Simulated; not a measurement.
Values are calculated unless marked as measured or tabulated.
Problem. Lr6+, configuration [Rn] 5f11. Level of theory: scalar-relativistic Kohn-Sham, r2SCAN, spin-polarised, spherical densities, finite nucleus; open shells are filled with parallel spins first (spin-orbit coupling, left out, can overturn this in heavy ions); meta-GGA in the generalised Kohn-Sham scheme; Fermi nuclear charge, rms radius 5.95 fm (estimated from 0.836 A^(1/3) + 0.57 fm) (a radial shooting solver on a logarithmic mesh with Libxc functionals). Some entries of the table are withheld. Estimate them.

orbital,occ.,eigenvalue (eV),<r^2> (bohr^2),<1/r> (bohr^-1)
1s down,1,-153995.2,0.0001869,153.0
1s up,1,-153995.2,0.0001869,153.0
2s up,1,-30243.47,0.002747,36.17
2s down,1,-30243.47,0.002747,36.17
2p up,3,-23969.44,0.002641,27.99
2p down,3,-23969.42,0.002641,27.99
3s up,1,-7984.762,0.01766,13.15
3s down,1,-7983.946,0.01766,13.15
3p up,3,-6281.764,0.01999,10.91
3p down,3,-6280.876,0.01998,10.91
3d up,5,-5054.055,0.01687,9.949
3d down,5,-5053.369,0.01687,9.950
4s up,1,-2236.061,0.07963,5.762
4s down,1,-2235.699,0.07966,5.760
4p up,3,-1681.146,0.09631,4.897
4p down,3,-1680.947,0.09632,4.896
4d up,5,-1210.914,0.1041,4.406
4d down,5,-1210.637,0.1041,4.406
4f up,7,-745.7022,0.09720,4.060
4f down,7,-745.0442,0.09718,4.060
5s up,1,-591.9571,0.3219,2.670
5s down,1,-589.8864,0.3209,2.676
5p up,3,-413.3310,0.4169,2.257
5p down,3,-410.5425,0.4157,2.262
5d up,5,(1),0.5493,1.916
5d down,5,(2),0.5490,1.919
6s up,1,-151.9148,(3),1.190
6s down,1,-149.8650,(4),1.180
6p up,3,-104.9404,2.062,0.9558
6p down,3,-103.6838,2.091,0.9467
5f up,7,-95.7045,0.9450,1.448
5f down,4,-92.7754,0.9617,1.441

Solution. 
(1) 5d up eigenvalue (eV): -248.7169
(2) 5d down eigenvalue (eV): -245.5713
(3) 6s up <r^2> (bohr^2): 1.415
(4) 6s down <r^2> (bohr^2): 1.433

Time and hardware: the run behind this took 0.23 s of wall time on one thread (processor not recorded).
